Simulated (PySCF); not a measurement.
# A survey of $^{29}$Si NMR shifts

Equivalent nuclei averaged, single conformer, non-relativistic Hamiltonian, in vacuum. GIAO PBE0/pcSseg-1 shieldings; structure optimised with GFN2-xTB; PySCF 2.14.

Shieldings were converted by a linear fit to measured shifts: $^{29}$Si: δ = 279.94 − 0.822σ (rms 8.9 ppm, 72 shifts, 25.8 ppm with the 6 outliers that the fit left out vs TMS, solution or neat liquid). Occasional misses reach two or three times the rms, and more in compound classes unlike the fitted ones.

Question: Give the $^{29}$Si shifts of `N#C[Si@@H]1NCCN1C=O`, `C[SiH2]C1=CC[SiH2][C@H]1[SiH2]F`, `C#C/C=C(/C[SiH3])[SiH](C)C`, `C=CCC1=C[C@@H](C)[SiH2][SiH2]1`, `C[Si@H]([SiH2]N)C(F)(F)F`, `O=C[SiH2]Cc1ncn[nH]1`, `C=C[Si@H](F)N[SiH2]CF`, `C=CS[Si@@H](S)C[SiH3]`.

Answer: 
```
                                                            compound                                              environment  δ (ppm)
                                                 N#C[Si@@H]1NCCN1C=O        silicon bonded to C, 2 N, H, in a 5-membered ring    -50.0
    [CH3:1][SiH2:2][C:3]1=[CH:4][CH2:5][SiH2:6][C@H:7]1[SiH2:8][F:9]                         Si8: silicon bonded to C, F, 2 H     -6.8
    [CH3:1][SiH2:2][C:3]1=[CH:4][CH2:5][SiH2:6][C@H:7]1[SiH2:8][F:9]    Si6: silicon bonded to 2 C, 2 H, in a 5-membered ring    -28.0
    [CH3:1][SiH2:2][C:3]1=[CH:4][CH2:5][SiH2:6][C@H:7]1[SiH2:8][F:9]                          Si2: silicon bonded to 2 C, 2 H    -49.5
  [CH:1]#[C:2]/[CH:3]=[C:4](/[CH2:5][SiH3:6])[SiH:7]([CH3:8])[CH3:9]                            Si7: silicon bonded to 3 C, H    -21.8
  [CH:1]#[C:2]/[CH:3]=[C:4](/[CH2:5][SiH3:6])[SiH:7]([CH3:8])[CH3:9]                            Si6: silicon bonded to C, 3 H    -63.4
[CH2:1]=[CH:2][CH2:3][C:4]1=[CH:5][C@@H:6]([CH3:7])[SiH2:8][SiH2:9]1  Si8: silicon bonded to C, Si, 2 H, in a 5-membered ring    -58.7
[CH2:1]=[CH:2][CH2:3][C:4]1=[CH:5][C@@H:6]([CH3:7])[SiH2:8][SiH2:9]1  Si9: silicon bonded to C, Si, 2 H, in a 5-membered ring    -67.6
            [CH3:1][Si@H:2]([SiH2:3][NH2:4])[C:5]([F:6])([F:7])[F:8]                        Si2: silicon bonded to 2 C, Si, H    -43.5
            [CH3:1][Si@H:2]([SiH2:3][NH2:4])[C:5]([F:6])([F:7])[F:8]                        Si3: silicon bonded to N, Si, 2 H    -48.4
                                                O=C[SiH2]Cc1ncn[nH]1                               silicon bonded to 2 C, 2 H    -51.0
             [CH2:1]=[CH:2][Si@H:3]([F:4])[NH:5][SiH2:6][CH2:7][F:8]                        Si3: silicon bonded to C, F, N, H    -20.9
             [CH2:1]=[CH:2][Si@H:3]([F:4])[NH:5][SiH2:6][CH2:7][F:8]                         Si6: silicon bonded to C, N, 2 H    -41.8
                 [CH2:1]=[CH:2][S:3][Si@@H:4]([SH:5])[CH2:6][SiH3:7]                         Si4: silicon bonded to C, 2 S, H     -3.7
                 [CH2:1]=[CH:2][S:3][Si@@H:4]([SH:5])[CH2:6][SiH3:7]                            Si7: silicon bonded to C, 3 H    -69.5
```

Timing: 8 timed runs behind this (PBE0/pcSseg-1 NMR shielding; inputs of 16 to 23 atoms) needed 54 s to 1.8 min of wall time each (median 66 s), on one thread of Arm Neoverse N1 or Arm Neoverse V1. The hosts were shared with other jobs.
